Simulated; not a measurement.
A made-up structure of C$_{2}$H$_{5}$BS, closed shell:

| atom | x (Å) | y (Å) | z (Å) |
| --- | --- | --- | --- |
| C1 | 0.1581 | 1.1950 | -0.1840 |
| B2 | 0.1815 | -1.4386 | 0.5049 |
| C3 | -0.2105 | -0.3049 | -0.4488 |
| S4 | -1.4119 | -1.4521 | 1.5213 |
| H5 | 0.9673 | 1.4592 | -0.8792 |
| H6 | 0.5097 | 1.4013 | 0.8282 |
| H7 | -0.6716 | 1.8658 | -0.4189 |
| H8 | -0.7110 | -0.5892 | -1.3389 |
| H9 | 1.0755 | -2.1384 | 0.6880 |

It is relaxed with PBE-D4/def2-SVP and then PBE0-D4/def2-TZVP. Atoms count as bonded within 1.22 times the sum of their covalent radii (H–H: 0.88 Å). The end point is not checked to be a true minimum.

(1) Does its bonding change? (Judge from chemistry; the calculation decides.)

## Answers

(1) Computed: Yes. Formed: C3–S4; broken: none.

Where it ends: The first stage lowers the energy by 1.25 eV in 8 steps. It ends as C₂H₅BS ([CH3][CH]1[BH][S]1):
```json
{"atom": "C1", "x (Å)": "0.1104", "y (Å)": "1.1194", "z (Å)": "-0.1561"}
{"atom": "B2", "x (Å)": "0.2788", "y (Å)": "-1.4652", "z (Å)": "0.5279"}
{"atom": "C3", "x (Å)": "-0.3115", "y (Å)": "-0.3183", "z (Å)": "-0.2982"}
{"atom": "S4", "x (Å)": "-1.3143", "y (Å)": "-1.0709", "z (Å)": "1.1009"}
{"atom": "H5", "x (Å)": "0.8788", "y (Å)": "1.3482", "z (Å)": "-0.9016"}
{"atom": "H6", "x (Å)": "0.5296", "y (Å)": "1.3175", "z (Å)": "0.8319"}
{"atom": "H7", "x (Å)": "-0.7252", "y (Å)": "1.8055", "z (Å)": "-0.3154"}
{"atom": "H8", "x (Å)": "-0.7528", "y (Å)": "-0.5552", "z (Å)": "-1.2649"}
{"atom": "H9", "x (Å)": "1.1931", "y (Å)": "-2.1829", "z (Å)": "0.7481"}
```

Labels in which every atom is bracketed show which atoms are joined, not bond orders.

For scale, one of the runs: PBE0-D4/def2-TZVP relaxation, 160 basis functions, launched by `dft run in.yaml --threads 2 --pin off --events-out ev --progress --plain --max-ram 4352MiB`. The run took about 24 s on 2 CPU threads of an Arm Neoverse V1 (shared host).
